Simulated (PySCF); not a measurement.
C₂H₆O₂, SMILES OCCO.

Coordinates come from a PBE0-D3(BJ)/def2-SVP optimisation. One conformer was computed; it need not be the lowest.

Two levels are set side by side: TDA-PBE/def2-SVPD (PySCF) and TDA-B3LYP/def2-SVPD (PySCF). Vertical, same geometry. The lowest singlet is HOMO→LUMO 100 % with PBE and HOMO→LUMO 96 % with the other functional; states are paired by order. Differences are taken from unrounded values.

```tsv
quantity	TDA-B3LYP	TDA-PBE	TDA-PBE minus TDA-B3LYP
lowest singlet excitation (eV)	6.69	5.76	-0.93
lowest triplet excitation (TDA) (eV)	6.53	5.65	-0.88
first bright state (f over 0.05) (eV)	8.29	7.49	-0.80
its oscillator strength	0.09	0.07	-0.02
```

A lower first singlet is the usual sign of a functional without exact exchange. Differences between two approximate levels are no errors against the true value.

Rough cost on one machine, each run with all the roots and properties that it gave: TDA-B3LYP against TDA-PBE within a factor of 2.
